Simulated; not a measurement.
Reactions of ClH$_{5}$O$_{2}$Si$_{2}$, SMILES `O[Si](O)([SiH3])Cl`.

Calculated with an electronic-structure code (gas phase, PBE0-D4/def2-TZVP geometries, no zero-point term in ΔE). CCSD(T)/CBS is the MP2 limit (def2-TZVPP, def2-QZVPP) plus CCSD(T) − MP2 in def2-TZVPP, frozen cores. This one scheme is used for every species. Functionals use def2-TZVPP. def2 core potentials past Kr. For Br, In, Mo outer-core shells are correlated without core-valence functions, which leaves a few kJ/mol of doubt a bond. Scalar relativity is left out up to krypton. One conformer a species, not always the lowest. Close contacts that the SMILES don't draw, and that count in the energies: Br···B 2.47 Å in `CBCBr`; Cl···B 2.33 Å in `B[Si](O)([SiH3])Cl`.

| reaction | CCSD(T)/CBS(def2) (kJ/mol) |
| --- | --- |
| `O[Si](O)([SiH3])Cl` + `[NH2][Mo](=[O])([OH])=[S]` → `N[Si](O)([SiH3])Cl` + `[O]=[Mo]([OH])([OH])=[S]` | 35 |
| `O[Si](O)([SiH3])Cl` + CH₃OH → `CO[Si](O)([SiH3])Cl` + H₂O | -6 |
| `O[Si](O)([SiH3])Cl` + ethylene → `C=C[Si](O)(O)[SiH3]` + HCl | ? |
| `O[Si](O)([SiH3])Cl` + `CBCBr` → `O[Si]([SiH3])(Cl)Br` + `CBCO` | ? |
| `O[Si](O)([SiH3])Cl` → silanol + `O[Si]Cl` | 160 |
| `O[Si](O)([SiH3])Cl` + `BO` → `B[Si](O)([SiH3])Cl` + hydrogen peroxide | ? |
| `O[Si](O)([SiH3])Cl` + `[NH2][In]([Br])[Br]` → `O[Si]([SiH3])(Cl)Br` + `[NH2][In]([OH])[Br]` | 113 |
| `O[Si](O)([SiH3])Cl` → `O[SiH2]O[SiH2]Cl` | -107 |
| `O[Si](O)([SiH3])Cl` + H₂S → `O[Si]([SiH3])(S)Cl` + H₂O | 44 |
| `O[Si](O)([SiH3])Cl` + H₂ → `O[SiH]([SiH3])Cl` + H₂O | 94 |

(1) Fill in the missing values. (An estimate is asked.)

Largest T1 diagnostic: 0.025, for `[O]=[Mo]([OH])([OH])=[S]`, so its coupled-cluster energy is less sure.

Results:

(1) Computed: `O[Si](O)([SiH3])Cl` + ethylene → `C=C[Si](O)(O)[SiH3]` + HCl: +106.4 kJ/mol; `O[Si](O)([SiH3])Cl` + `CBCBr` → `O[Si]([SiH3])(Cl)Br` + `CBCO`: +67.3 kJ/mol; `O[Si](O)([SiH3])Cl` + `BO` → `B[Si](O)([SiH3])Cl` + hydrogen peroxide: +635.9 kJ/mol.

Wall-clock times of runs on species here (2 to 14 atoms): PBE0-D4/def2-TZVPP single point (25 runs), 0.05 to 13 s each on 2 to 4 threads, plus one NVIDIA H100 GPU for 2 of the runs; PBE0-D4/def2-TZVP vibrational analysis (21 runs), 0.15 s to 7.3 min each on 2 to 4 threads, plus one NVIDIA H100 GPU for one of the runs. They ran on various AMD EPYC, Arm Neoverse and Intel Xeon processors (where recorded). Some hosts and some GPUs were shared, and the program was a development build.
